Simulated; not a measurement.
Th I, 90 electrons, occupied as [Rn] 6d(up 1.75, down 0.25) 7s2 (fractional occupations, a model configuration).

Method: scalar-relativistic Kohn-Sham, LDA (Slater exchange, Perdew-Wang correlation), spin-polarised, spherical densities, point nucleus; computed with a radial shooting solver on a logarithmic mesh with Libxc functionals.

Energy parts (eV):
total: -719312.98
kinetic: 839220.30
electron-nucleus: -1815229.38
Hartree: 268674.58
exchange-correlation: -11978.49

Orbitals (lengths in bohr, moments of r in powers of bohr; r(90%) holds 90 % of the orbital's charge):
orbital,occ.,eigenvalue (eV),r(90%)
1s down,1,-109981.4,0.0260
1s up,1,-109981.4,0.0260
2s up,1,-20395.44,0.0924
2s down,1,-20395.42,0.0924
2p up,3,-17066.07,0.0897
2p down,3,-17066.05,0.0897
3s up,1,-5111.380,0.224
3s down,1,-5111.370,0.224
3p up,3,-4182.412,0.234
3p down,3,-4182.401,0.234
3d up,5,-3350.187,0.220
3d down,5,-3350.172,0.220
4s up,1,-1284.242,0.475
4s down,1,-1284.224,0.475
4p up,3,-980.6089,0.515
4p down,3,-980.5905,0.515
4d up,5,-666.3665,0.549
4d down,5,-666.3452,0.549
4f up,7,-329.6804,0.576
4f down,7,-329.6579,0.576
5s up,1,-283.3386,0.984
5s down,1,-283.2814,0.984
5p up,3,-190.5255,1.12
5p down,3,-190.4690,1.12
5d up,5,-90.9544,1.35
5d down,5,-90.8910,1.35
6s up,1,-46.2577,2.18
6s down,1,-45.9912,2.17
6p up,3,-23.6537,2.71
6p down,3,-23.2110,2.70
7s up,1,-4.7656,5.81
7s down,1,-4.3073,5.99
6d up,1.75,-3.4521,4.82
6d down,0.25,-2.8805,5.00

The highest occupied level is 6d down at -2.881 eV. Spin moment in Bohr magnetons: 1.5.

Timing: the run behind this took 0.36 s (wall time) on one thread (processor not recorded).
